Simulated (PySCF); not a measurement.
## How exact exchange moves a shielding

Molecule: `C#[C][Ge@@H]([CH3])[NH2]`, C$_{3}$H$_{7}$GeN.

Atom-mapped SMILES (the numbers label the heavy atoms): `[CH:1]#[C:2][Ge@@H:3]([CH3:4])[NH2:5]`. Hydrogens are named by the atom that carries them.

GIAO shieldings (ppm, equivalent atoms averaged) in PySCF 2.14 on the PBE0-D3(BJ)/def2-SVP geometry, basis pcSseg-1, gas phase, non-relativistic:

```csv
functional,exact exchange (%),σ(Ge3),σ(N5)
BLYP,0,1307.1,239.0
BP86,0,1319.2,242.8
PBE,0,1326.1,244.0
B3LYP,20,1357.8,246.0
PBE0,25,1388.5,251.8
mPW1PW91,25,1382.8,250.5
HF,100,1552.3,265.1
```

Problem. Fit each shielding as a line in the percentage of exact exchange.

Solution. σ(Ge3) = 1319.1 + 2.35 x (rms 7.6 ppm); σ(N5) = 242.8 + 0.23 x (rms 2.2 ppm). The functionals also differ in their semilocal parts, which the line can't hold; Hartree–Fock has no correlation at all.

Problem. What does the line predict for BHandHLYP (50 %), and what does the run give?

Solution. σ(Ge3): 1436.6 predicted, 1433.2 computed; σ(N5): 254.3 predicted, 254.3 computed ppm.

Cost: 8 timed runs behind this (inputs of 12 atoms) took 6.7 to 20 s of wall time each (median 13 s), on one thread of Arm Neoverse V1. Of these: HF/pcSseg-1 NMR shielding, 6.7 s; BP86/pcSseg-1 NMR shielding, 20 s. Each time covers all that its run computed. The hosts were shared with other jobs, which can slow a run.
